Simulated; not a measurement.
Energy landscape of CH3 (cation, charge +1), singlet: map of symmetric stretch and umbrella angle. Scanned: C-H bond length and angle between the C-H bonds and the threefold axis (90 = planar).

Level of theory: restricted PBE/def2-SVP run with an electronic-structure code.

Energy in eV above the lowest grid point; x is the C-H bond length (Å), y the angle between the C-H bonds and the threefold axis (90 = planar) (°).

```
|999999999|
|999989999|
|987777899|
|966556678|
|744334467|
|633223456|
|422112345|
|411011234|
|310001234|
|310000134|
|310000123|
```
Scale: ten equal steps from 0.0 (start of '0') to 4.7 (end of '9'), in the order '0123456789'; x runs from 0.960 to 1.36, y from 90.0 (bottom) to 130 (top).

Values above 5 eV are shown as the top step.

Q: Where are the minima of this surface on the grid?

A: Points that lie below all their neighbours on the grid: x = 1.10, y = 90 on the edge of the grid (0.000 eV).
